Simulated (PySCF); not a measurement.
C7H13P.
Atom-mapped SMILES: `[CH2:1]=[C:2]([CH3:3])[P:4]([CH3:5])[CH:6]1[CH2:7][CH2:8]1` (hydrogens: H9, H10 on C1; H11, H12, H13 on C3; H14, H15, H16 on C5; H17 on C6; H18, H19 on C7; H20, H21 on C8)

Level: PBE0/pcSseg-1 and CAM-B3LYP/def2-SVPD in PySCF, non-relativistic, on one gas-phase PBE0-D3(BJ)/def2-SVP geometry that isn't relaxed in the solvent. The solvent is an IEF-PCM continuum (cavity from Bondi-type radii × 1.2). The model holds no explicit solvent molecules, cavitation or dispersion.

Gas phase at PBE0/pcSseg-1: HOMO -6.30 eV, LUMO 0.12 eV, dipole 1.19 D.

What does the continuum do to the energy, the frontier levels and the dipole at PBE0/pcSseg-1 in benzene and tetrahydrofuran?

```csv
solvent,ε,E(solvent) − E(gas) (kJ/mol),polarisation term (kJ/mol),distortion of the solute (kJ/mol),HOMO (eV),LUMO (eV),dipole (D)
benzene,2.271,-6.26,-6.56,0.30,-6.34,0.12,1.37
tetrahydrofuran,7.426,-11.70,-12.84,1.14,-6.40,0.09,1.56
```

Polarisation term: ½ Σ q·V over the induced surface charges. Distortion: the rise of the solute's own energy as its density leaves the gas-phase optimum. From benzene to tetrahydrofuran the lowering changes by a factor 1.87, Onsager's factor (ε − 1)/(2ε + 1) by 1.77 and ε itself by 3.3.

Which radius a makes the point-dipole formula ΔE = −[(ε − 1)/(2ε + 1)]·μ²/a³ give the value in tetrahydrofuran, with the gas-phase dipole?

μ = 0.467 au and |ΔE| = 0.00446 Eh give a = 1.43 Å; the farthest nucleus lies 3.58 Å from the centroid of the nuclei, so such a sphere wouldn't even hold the nuclei. The formula assumes a rigid point dipole at the centre of a sphere.

Which Hirshfeld charges (PBE0/pcSseg-1) respond most in benzene (means over atoms taken as equivalent)?

```csv
atoms,environment,gas (e),solvent (e),change
P4,phosphine phosphorus,+0.154,+0.144,-0.010
C1,terminal =CH2 carbon,-0.117,-0.120,-0.003
H17,methine hydrogen,+0.040,+0.042,+0.002
C2,fully substituted alkene carbon,-0.041,-0.043,-0.002
H19/H20,methylene hydrogen,+0.048,+0.050,+0.002
H14/H15/H16,methyl hydrogen,+0.042,+0.044,+0.002
H9,vinylic hydrogen,+0.038,+0.040,+0.002
H10,vinylic hydrogen,+0.040,+0.042,+0.002
H11/H12/H13,methyl hydrogen,+0.042,+0.043,+0.001
C3,allylic carbon,-0.119,-0.120,-0.001
C7/C8,three-membered-ring carbon,-0.089,-0.090,-0.001
C6,sp3 carbon bound to phosphorus,-0.090,-0.090,0.000
```

Gas phase at CAM-B3LYP/def2-SVPD: HOMO -7.55 eV, LUMO 1.13 eV, dipole 1.19 D.

What does the continuum do to the energy, the frontier levels and the dipole at CAM-B3LYP/def2-SVPD in benzene?

```json
{"solvent": "benzene", "ε": "2.271", "E(solvent) − E(gas) (kJ/mol)": "-5.92", "polarisation term (kJ/mol)": "-6.27", "distortion of the solute (kJ/mol)": "0.35", "HOMO (eV)": "-7.57", "LUMO (eV)": "1.14", "dipole (D)": "1.39"}
```

How does the static polarisability (CAM-B3LYP/def2-SVPD, frozen core, with the continuum's full static response) change?

```csv
medium,isotropic (au),principal values (au),⟨r²⟩ of the electrons (bohr²)
gas,109.9,"85.8, 111.2, 132.7",1325.8
benzene,127.6,"99.9, 128.4, 154.4",1325.5
```

The isotropic value in benzene is 1.16 times the gas-phase one; no cavity-field correction is applied. ⟨r²⟩ is taken about the centre of nuclear charge.

Time: 36 s; peak memory 1.2 GiB. Hardware: an Arm Neoverse V1 with one thread, shared host with 64 logical CPUs at a one-minute load of 37. This is the whole shielding run at PBE0/pcSseg-1 in tetrahydrofuran, SCF included.

Conformer computed: `[CH2:1]=[C:2]([CH3:3])[P:4]([CH3:5])[CH:6]1[CH2:7][CH2:8]1`: C1–C2–P4–C5 -19°, C2–P4–C6–C7 -96°.
